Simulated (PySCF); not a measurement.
A mixed set of molecules. Computed with TDDFT B3LYP/def2-SVPD, vertical, gas phase, core orbitals frozen in the response in PySCF. Geometries: GFN2-xTB; one conformer of each isolated species. Triplets are in the Tamm–Dancoff approximation. 'Strongest' means the level of largest summed f among the lowest 8 singlets; it needn't be the same kind of state in each.

Question: Rank by computed lowest singlet excitation energy, highest first.
A. `CC(=O)NCC(F)F`
B. `Cc1pccpc1[SiH3]`
C. `C=CC(=O)[Si@@H](C)F`
D. `[S@@](C)(=O)[C@H](F)C`
E. `FC(F)(F)Cc1ncc[nH]1`
F. `[SiH3][SiH]([SiH2]O)[SiH3]`

Answer: F (6.03 eV), E (5.89 eV), A (5.74 eV), D (5.57 eV), B (4.11 eV), C (2.76 eV).

```
                    SMILES  S1 (eV)  strongest (eV)  α (au)  f (S1)  HOMO (eV)    S1 mainly
O[SiH2][SiH]([SiH3])[SiH3]     6.03            7.06   124.4   0.102      -7.92    H→L (93%)
       FC(F)(F)Cc1ncc[nH]1     5.89            6.30    73.0   0.027      -6.69    H→L (50%)
             CC(=O)NCC(F)F     5.74            7.12    63.1   0.001      -7.51    H→L (56%)
      C[C@@H](F)[S@@](C)=O     5.57            6.72    64.5   0.015      -6.78    H→L (94%)
           Cc1pccpc1[SiH3]     4.11            5.14   137.3   0.038      -6.72  H→L+1 (41%)
       C=CC(=O)[Si@@H](C)F     2.76            5.40    78.0   0.002      -6.85    H→L (99%)
```

H and L stand for HOMO and LUMO.

Mean S1 by what the SMILES shows (count): an aromatic ring 5.00 eV (2); a double or triple bond but no aromatic ring 4.69 eV (3).

Timing: 6 timed runs behind this (TDDFT B3LYP/def2-SVPD; inputs of 13 to 16 atoms) needed 25 s to 2.5 min of wall time each (median 54 s), on one thread of Arm Neoverse N1 (where recorded). Some hosts were shared with other jobs.
